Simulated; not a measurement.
Bk19+, configuration [Xe] 4f14 5d10. Method: scalar-relativistic Kohn-Sham, LDA (Slater exchange, Perdew-Wang correlation), spin-polarised, spherical densities, point nucleus; computed with a radial shooting solver on a logarithmic mesh with Libxc functionals.

Normalised radial functions P(r) = r R(r), r in bohr:

r	4f	5p
0.0005172	0.0000	0.0025
0.0005925	0.0000	0.0031
0.0006843	0.0000	0.0039
0.000784	0.0000	0.0049
0.0009054	0.0000	0.0061
0.001037	0.0000	0.0076
0.001188	0.0000	0.0094
0.001373	0.0000	0.0118
0.001572	0.0000	0.0145
0.001802	0.0000	0.0180
0.002081	0.0000	0.0225
0.002384	0.0000	0.0278
0.002753	0.0000	0.0347
0.003154	0.0000	0.0427
0.003613	0.0000	0.0525
0.004173	0.0000	0.0651
0.004781	0.0000	0.0796
0.005477	0.0001	0.0969
0.006326	0.0001	0.1187
0.007247	0.0002	0.1431
0.00837	0.0003	0.1731
0.009589	0.0004	0.2056
0.01099	0.0007	0.2418
0.01269	0.0012	0.2837
0.01454	0.0020	0.3252
0.01679	0.0033	0.3691
0.01923	0.0053	0.4072
0.02204	0.0084	0.4377
0.02545	0.0136	0.4559
0.02916	0.0213	0.4530
0.0334	0.0329	0.4235
0.03858	0.0517	0.3563
0.0442	0.0781	0.2543
0.05104	0.1189	0.1054
0.05848	0.1738	-0.0670
0.067	0.2494	-0.2548
0.07737	0.3573	-0.4428
0.08864	0.4896	-0.5758
0.1016	0.6539	-0.6290
0.1173	0.8608	-0.5644
0.1344	1.0801	-0.3754
0.1552	1.3223	-0.0570
0.1778	1.5387	0.3029
0.2037	1.7174	0.6383
0.2352	1.8362	0.8624
0.2695	1.8600	0.8674
0.3113	1.7804	0.6157
0.3566	1.6117	0.1672
0.4086	1.3718	-0.3919
0.4718	1.0745	-0.9606
0.5406	0.7900	-1.3452
0.6193	0.5346	-1.5024
0.7153	0.3196	-1.4151
0.8195	0.1766	-1.1568
0.9464	0.0828	-0.8056
1.084	0.0353	-0.4951
1.242	0.0128	-0.2612
1.435	0.0036	-0.1104
1.644	0.0009	-0.0403
1.883	0.0002	-0.0119
2.175	0.0000	-0.0025
2.491	0.0000	-0.0004
2.877	0.0000	0.0000
3.297	0.0000	0.0000

4f: eigenvalue -884.43 eV, 0 radial nodes, <r> = 0.319 bohr, 90 % of the charge inside 0.491 bohr. 5p: eigenvalue -628.32 eV, 3 radial nodes at r = 0.0556, 0.159, 0.372 bohr, <r> = 0.658 bohr, 90 % of the charge inside 0.928 bohr.

The run behind this took 0.31 s on one thread of AMD EPYC 7R43. The host was shared with other jobs.
